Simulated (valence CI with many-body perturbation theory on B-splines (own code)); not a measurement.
The numbers below are computed, except where a source is named.
## Lv⁷⁵⁺: magnetic and hyperfine properties of the levels

Method: configuration interaction combined with many-body perturbation theory (CI+MBPT): five valence electrons over a frozen Dirac-Fock core [Kr], a basis of 7 s, 7 p, 8 d, 6 f, 4 g, 1 h functions for each j, with the one-electron correlation potential Σ1, the two-electron term Σ2, the three-electron term Σ3, Breit, model QED; selected CI, second order for the rest (own B-spline code, finite nucleus).

No measured spectrum was set against this ion. As an estimate, large intervals hold to a few tenths of a per cent, small ones and those within an open d or f shell to about a per cent. The list stops below the first excitations out of the core. Only levels of the ground parity were solved; by the run's estimate the other parity begins above the list, which can be wrong where configurations are misplaced. The start configuration was taken from a lighter ion of the sequence.

A/g_I is the dipole constant over the nuclear g factor μ/I (μ in nuclear magnetons, uniformly magnetised nucleus), B/Q the quadrupole constant per barn. Both hold the static response of the core; the bare values leave it out. Large factors of s and p1/2 electrons are usually good to 5 to 10 %; those of open d and f shells near neutrality can be off by tens of per cent, and small factors of p3/2, d and f electrons come from cancelling terms and can be off by a factor of two or in sign, in half-filled shells by more. B is blank for J = 1/2, where it vanishes, and for nearly pure S terms. Energies count from the lowest level.

Levels are named by their leading jj configuration (3d3/2^4 stands for four electrons in 3d with j = 3/2), which in mixed levels can hold well under half, so a name can repeat and another be missing. Letters in brackets count levels of one name in rising energy.

```csv
Level,E (cm⁻¹),g,A/g_I (MHz),A/g_I bare,B/Q (MHz/b),B/Q bare
(4d3/2^4 4d5/2) J=5/2,0,1.205,55100,60300,135000,128000
(4d3/2^3 4d5/2^2) J=5/2 [a],1427500,1.303,25600,31400,36100,33300
(4d3/2^3 4d5/2^2) J=7/2 [a],1491600,1.167,62100,66400,163000,156000
(4d3/2^3 4d5/2^2) J=11/2,1502700,1.081,88300,92000,-40500,-41800
(4d3/2^3 4d5/2^2) J=3/2 [a],1504300,1.090,89600,93800,123000,118000
(4d3/2^3 4d5/2^2) J=9/2,1536000,1.120,76600,80600,155000,149000
(4d3/2^3 4d5/2^2) J=5/2 [b],1561200,1.112,79500,83400,-17100,-16000
(4d3/2^3 4d5/2^2) J=7/2 [b],1583100,1.046,99300,103000,-185000,-178000
(4d3/2^3 4d5/2^2) J=1/2,1594800,1.655,-66100,-56000,,
(4d3/2^3 4d5/2^2) J=3/2 [b],1701500,0.813,164000,165000,-181000,-174000
```

The calculation behind this took 1.8 min (wall time) on one thread of Arm Neoverse V2. The host was shared, so the time is rough.
